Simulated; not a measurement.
Species: Am. Configuration: [Rn] 5f6.5 6d0.5 7s2 (fractional occupations, a model configuration).

All-electron calculation, scalar-relativistic Kohn-Sham, BLYP, spin-polarised, spherical densities, finite nucleus; open shells are filled with parallel spins first (spin-orbit coupling, left out, can overturn this in heavy ions); Fermi nuclear charge, rms radius 5.9048 fm. Program: a radial shooting solver on a logarithmic mesh with Libxc functionals.

Energy parts (eV):
total: -826343.50
kinetic: 983944.08
electron-nucleus: -2102804.56
Hartree: 306165.28
exchange-correlation: -13648.31

Orbitals (lengths in bohr, moments of r in powers of bohr; r(max) is where P^2 peaks; r(90%) holds 90 % of the orbital's charge):
| orbital | occ. | eigenvalue (eV) | <r^2> | r(max) | <r> | r(90%) |
|---|---|---|---|---|---|---|
| 1s down | 1 | -125411.1 | 0.0002390 | 0.007663 | 0.01301 | 0.0242 |
| 1s up | 1 | -125411.1 | 0.0002390 | 0.007663 | 0.01301 | 0.0242 |
| 2s up | 1 | -23743.68 | 0.003553 | 0.04596 | 0.05460 | 0.0854 |
| 2s down | 1 | -23743.66 | 0.003553 | 0.04596 | 0.05460 | 0.0854 |
| 2p up | 3 | -19513.18 | 0.003231 | 0.03962 | 0.05131 | 0.0840 |
| 2p down | 3 | -19513.16 | 0.003231 | 0.03962 | 0.05131 | 0.0840 |
| 3s up | 1 | -6057.697 | 0.02276 | 0.1303 | 0.1409 | 0.207 |
| 3s down | 1 | -6057.006 | 0.02276 | 0.1303 | 0.1409 | 0.207 |
| 3p up | 3 | -4891.849 | 0.02471 | 0.1339 | 0.1459 | 0.218 |
| 3p down | 3 | -4891.124 | 0.02470 | 0.1338 | 0.1459 | 0.218 |
| 3d up | 5 | -3926.178 | 0.02063 | 0.1096 | 0.1329 | 0.206 |
| 3d down | 5 | -3925.608 | 0.02063 | 0.1096 | 0.1329 | 0.206 |
| 4s up | 1 | -1572.361 | 0.1043 | 0.2896 | 0.3041 | 0.435 |
| 4s down | 1 | -1571.905 | 0.1043 | 0.2897 | 0.3041 | 0.435 |
| 4p up | 3 | -1191.785 | 0.1227 | 0.3110 | 0.3288 | 0.474 |
| 4p down | 3 | -1191.404 | 0.1227 | 0.3111 | 0.3289 | 0.474 |
| 4d up | 5 | -824.9054 | 0.1334 | 0.3138 | 0.3406 | 0.503 |
| 4d down | 5 | -824.4847 | 0.1333 | 0.3138 | 0.3406 | 0.503 |
| 4f up | 7 | -442.4433 | 0.1301 | 0.2707 | 0.3339 | 0.515 |
| 4f down | 7 | -441.7752 | 0.1299 | 0.2708 | 0.3338 | 0.515 |
| 5s up | 1 | -354.9208 | 0.4390 | 0.5971 | 0.6268 | 0.884 |
| 5s down | 1 | -352.6895 | 0.4369 | 0.5961 | 0.6253 | 0.881 |
| 5p up | 3 | -235.5202 | 0.5612 | 0.6650 | 0.7073 | 1.01 |
| 5p down | 3 | -232.6159 | 0.5580 | 0.6636 | 0.7051 | 1.00 |
| 5d up | 5 | -114.1070 | 0.7721 | 0.7477 | 0.8247 | 1.20 |
| 5d down | 5 | -110.5997 | 0.7680 | 0.7452 | 0.8222 | 1.20 |
| 6s up | 1 | -53.2058 | 2.117 | 1.261 | 1.376 | 1.96 |
| 6s down | 1 | -49.8208 | 2.160 | 1.265 | 1.389 | 1.98 |
| 6p up | 3 | -24.7607 | 3.335 | 1.515 | 1.720 | 2.49 |
| 6p down | 3 | -22.2216 | 3.488 | 1.531 | 1.756 | 2.56 |
| 5f up | 6.5 | -5.1213 | 2.117 | 0.9541 | 1.301 | 2.11 |
| 7s up | 1 | -4.2322 | 17.45 | 3.302 | 3.919 | 5.79 |
| 7s down | 1 | -3.7538 | 19.11 | 3.430 | 4.097 | 6.07 |
| 6d up | 0.5 | -1.8147 | 13.42 | 2.319 | 3.301 | 5.38 |
| 5f down | 0 | -1.7231 | 2.575 | 0.9538 | 1.395 | 2.33 |
| 6d down | 0 | -1.0069 | 19.02 | 2.517 | 3.869 | 6.51 |

The highest occupied level is 6d up at -1.815 eV. Spin moment in Bohr magnetons: 7. Summed over all electrons, <r^2> = 98.24 bohr^2, which gives a Langevin (diamagnetic) susceptibility term of -77.8 x 10^-6 cm^3/mol.

Cost: the run behind this took 0.49 s (wall time) on one thread (processor not recorded).
